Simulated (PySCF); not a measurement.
C2H10BP, neutral, multiplicity 1.

```xyz
14

B     -0.5925     0.4659     0.0000
H     -0.4377     1.6874     0.0000
C     -1.2165    -0.1181     1.3754
H     -2.2718     0.2042     1.4331
H     -0.7294     0.2495     2.2955
H     -1.2275    -1.2224     1.4195
C     -1.2165    -0.1181    -1.3754
H     -2.2718     0.2042    -1.4331
H     -1.2275    -1.2224    -1.4195
H     -0.7294     0.2495    -2.2955
P      1.3607    -0.0342     0.0000
H      2.1494     0.4262    -1.0841
H      1.7464    -1.4019     0.0000
H      2.1494     0.4262     1.0841
```

Coordinates come from a B3LYP-D3(BJ)/def2-SVP optimisation. The structure was generated by enumeration; whether it is a known compound was not checked.

These are PBE/pcSseg-1 (PySCF) values and carry that method's errors. Non-relativistic, no solvent.

Computed absolute GIAO shielding of each atom: isotropic value and principal components (ppm):
| atom | σ(iso) | σ11 | σ22 | σ33 | span |
|---|---|---|---|---|---|
| B1 | 119.9 | 102.8 | 125.7 | 131.3 | 28.4 |
| H2 | 28.6 | 26.5 | 28.0 | 31.2 | 4.6 |
| C3 | 174.7 | 167.2 | 173.5 | 183.5 | 16.3 |
| H4 | 30.7 | 26.7 | 28.0 | 37.2 | 10.5 |
| H5 | 31.2 | 27.0 | 29.0 | 37.5 | 10.6 |
| H6 | 31.4 | 28.2 | 29.5 | 36.4 | 8.2 |
| C7 | 174.7 | 167.2 | 173.5 | 183.5 | 16.3 |
| H8 | 30.7 | 26.7 | 28.0 | 37.2 | 10.5 |
| H9 | 31.4 | 28.2 | 29.5 | 36.4 | 8.2 |
| H10 | 31.2 | 27.0 | 29.0 | 37.5 | 10.6 |
| P11 | 455.6 | 422.7 | 422.8 | 521.2 | 98.5 |
| H12 | 27.4 | 23.8 | 24.1 | 34.2 | 10.4 |
| H13 | 27.6 | 24.1 | 24.8 | 33.9 | 9.8 |
| H14 | 27.4 | 23.8 | 24.1 | 34.2 | 10.4 |
